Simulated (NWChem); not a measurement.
|  | SMILES | formula | geometry optimised at |
|---|---|---|---|
| A | CC1=COC1 | C4H6O | B3LYP/6-31G* (spherical d) |
| B | C=C/C(F)=C/F | C4H4F2 | PBE0/def2-SVP |
| C | O=C1CCC1 | C4H6O | B3LYP/6-31G* (spherical d) |
| D | C=CCC=O | C4H6O | B3LYP/6-31G* (spherical d) |

Problem. Rank by dipole moment, lowest first, as NWChem gives it at PBE/def2-SVP. Flexible species stand in one conformer each, which need not be the lowest.

Solution. A (1.57 D), B (1.85 D), D (2.30 D), C (2.55 D)
